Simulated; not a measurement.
Species: Nb III. Configuration: [Kr] 4d2 5p1 (not the ground configuration). Calculated with a radial shooting solver on a logarithmic mesh with Libxc functionals: Dirac Kohn-Sham, BP86, spin-unpolarised, spherical densities, point nucleus; open shells fill j = l - 1/2 first.

Normalised radial functions P(r) = r R(r) (large component), r in bohr:

r           4p1/2    4p3/2    5s1/2
0.001418   0.0015   0.0006   0.0172
0.001891   0.0023   0.0011   0.0221
0.002522   0.0035   0.0019   0.0283
0.003364   0.0055   0.0034   0.0359
0.004486   0.0087   0.0058   0.0450
0.006032   0.0139   0.0101   0.0557
0.008045   0.0222   0.0171   0.0667
0.01073    0.0353   0.0286   0.0772
0.01431    0.0555   0.0469   0.0848
0.01909    0.0858   0.0751   0.0858
0.02546    0.1291   0.1162   0.0754
0.03395    0.1861   0.1717   0.0484
0.04529    0.2524   0.2382   0.0020
0.0604     0.3126   0.3017  -0.0595
0.08056    0.3361   0.3329  -0.1187
0.1075     0.2793   0.2881  -0.1440
0.1445     0.0998   0.1223  -0.0982
0.1927    -0.1765  -0.1466   0.0237
0.257     -0.4435  -0.4201   0.1664
0.3428    -0.5185  -0.5182   0.2193
0.4572    -0.2646  -0.2944   0.0967
0.6097     0.2603   0.2119  -0.1551
0.8132     0.7864   0.7450  -0.3438
1.085      1.0132   0.9995  -0.2705
1.447      0.8494   0.8629   0.0799
1.93       0.4887   0.5113   0.4858
2.594      0.1825   0.1977   0.6798
3.46       0.0434   0.0490   0.5655
4.615      0.0056   0.0067   0.2958
6.155      0.0003   0.0004   0.0888
8.209      0.0000   0.0000   0.0138
10.95      0.0000   0.0000   0.0009

4p1/2: eigenvalue -57.940 eV, 2 radial nodes at r = 0.162, 0.534 bohr, <r> = 1.26 bohr, 90 % of the charge inside 1.86 bohr. 4p3/2: eigenvalue -55.751 eV, 2 radial nodes at r = 0.166, 0.547 bohr, <r> = 1.29 bohr, 90 % of the charge inside 1.90 bohr. 5s1/2 (empty): eigenvalue -19.156 eV, 4 radial nodes at r = 0.0458, 0.184, 0.515, 1.37 bohr, <r> = 2.95 bohr, 90 % of the charge inside 4.24 bohr.

Timing: the calculation behind this needed 0.09 s (wall time) on one thread (processor not recorded).
